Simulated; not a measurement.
The numbers below are computed, except where a source is named.
Isoelectronic series with 40 electrons, each ion in its NIST ground configuration. Level of theory: scalar-relativistic Kohn-Sham, PBE, spin-unpolarised, spherical densities, point nucleus (a radial shooting solver on a logarithmic mesh with Libxc functionals). Total energies (hartree) and mean radii <r> (bohr):

| ion | configuration | E (hartree) | 4d | 4p | 4s |
|---|---|---|---|---|---|
| Pu54+ | [Kr] 4d4 | -27377.9132 | 0.2984 | 0.3004 | 0.2856 |
| Am55+ | [Kr] 4d4 | -28089.0900 | 0.2940 | 0.2959 | 0.2809 |
| Cm56+ | [Kr] 4d4 | -28812.8753 | 0.2896 | 0.2916 | 0.2763 |
| Bk57+ | [Kr] 4d4 | -29549.5278 | 0.2854 | 0.2873 | 0.2718 |
| Cf58+ | [Kr] 4d4 | -30299.3213 | 0.2813 | 0.2832 | 0.2674 |
| Es59+ | [Kr] 4d4 | -31062.5456 | 0.2774 | 0.2791 | 0.2631 |
| Fm60+ | [Kr] 4d4 | -31839.5082 | 0.2735 | 0.2752 | 0.2589 |
| Md61+ | [Kr] 4d4 | -32630.5359 | 0.2697 | 0.2714 | 0.2548 |
| No62+ | [Kr] 4d4 | -33435.9762 | 0.2660 | 0.2676 | 0.2508 |
| Lr63+ | [Kr] 4d4 | -34256.1998 | 0.2625 | 0.2640 | 0.2468 |
| Rf64+ | [Kr] 4d4 | -35091.6029 | 0.2590 | 0.2604 | 0.2429 |
| Db65+ | [Kr] 4d4 | -35942.6094 | 0.2556 | 0.2569 | 0.2391 |
| Sg66+ | [Kr] 4d4 | -36809.6744 | 0.2523 | 0.2535 | 0.2353 |
| Bh67+ | [Kr] 4d4 | -37693.2872 | 0.2490 | 0.2502 | 0.2316 |
| Hs68+ | [Kr] 4d4 | -38593.9754 | 0.2459 | 0.2469 | 0.2280 |
| Mt69+ | [Kr] 4d4 | -39512.3096 | 0.2428 | 0.2437 | 0.2244 |
| Ds70+ | [Kr] 4d4 | -40448.9085 | 0.2398 | 0.2406 | 0.2209 |

Timing: 17 timed runs behind this needed 0.11 to 0.13 s of wall time each (median 0.13 s), on one thread (processor not recorded).
